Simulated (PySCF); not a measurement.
A geometry optimisation on `[Cl][GeH]1[CH2]C[CH2]1`.

Computed with PBE0-D3(BJ)/def2-SVP geometry optimisation, gas phase (PySCF 2.14.0). Start geometry: GFN2-xTB. A driver script takes a list of jobs; this job's settings line and coordinates (Å) are shown.

Command:
```bash
OMP_NUM_THREADS=1 python probes_run.py task.json out
```

Input:
```
{"job": {"xc": "PBE0", "basis": "def2-SVP", "d3": "d3bj", "grid": 1, "shake": 0.01, "kind": "geom"}, "charge": 0, "multiplicity": 1}
Cl    -0.761920     2.144100    -2.175700
Ge    -0.626330     1.203590    -0.297850
C     -0.940360    -0.780120    -0.230650
C      0.446990    -0.924820     0.528770
C      1.143140     0.377420     0.180960
H     -1.335760     2.118440     0.719080
H     -0.853140    -1.214020    -1.219670
H     -1.760130    -1.206700     0.283950
H      0.225580    -0.971150     1.624170
H      0.969160    -1.820760     0.255890
H      1.751560     0.773870     1.006500
H      1.780890     0.271870    -0.684480
```

Output:
```
step   0  E = -2654.71481385  max force = 0.041727
step   1  E = -2654.71823316  max force = 0.020428
step   2  E = -2654.72094001  max force = 0.005700
step   3  E = -2654.72158327  max force = 0.001796
step   4  E = -2654.72178280  max force = 0.001863
step   5  E = -2654.72195488  max force = 0.001869
step   6  E = -2654.72200580  max force = 0.001152
step   7  E = -2654.72203185  max force = 0.000333
step   8  E = -2654.72203641  max force = 0.000138
optimisation converged
```

Energies in Eh; «max force» is the largest Cartesian gradient component in Eh/bohr.

Problem. How much energy does the optimisation release, in kcal/mol?

Solution. E(step 0) − E(last step) = 0.007223 Eh, which is 4.5 kcal/mol.

Problem. Give the first gradient maximum in eV/Å.

Solution. With 1 Eh/bohr = 51.422 eV/Å, 2.146 eV/Å.

Summary of the converged run: final energy -2654.72204 Eh after 8 steps; dipole 2.30 D.

Problem. Where do the atoms end?

Solution. 0.051 Å rms from the input after alignment:
```
atom  x, y, z in Å
Cl1   -0.8985    1.1034   -2.8273
Ge2   -0.8632    0.7464   -0.6840
C3    -0.5396   -1.1058   -0.1056
C4     0.5504   -0.5436    0.8429
C5     0.8923    0.8262    0.2020
H6    -2.0451    1.5343   -0.0909
H7    -0.1079   -1.6734   -0.9442
H8    -1.3376   -1.7039    0.3548
H9     0.1245   -0.3881    1.8474
H10    1.4204   -1.2095    0.9685
H11    1.1413    1.6456    0.8900
H12    1.6864    0.7445   -0.5560
```

Problem. How long does this job take on an Arm Neoverse V1 with one thread (shared host)? And the peak memory of the process?

Solution. About 78 s, with 0.50 GiB resident at the peak, the Python interpreter and its libraries included.
Labels such as C1 count atoms from 1, the log's own numbers from 0.
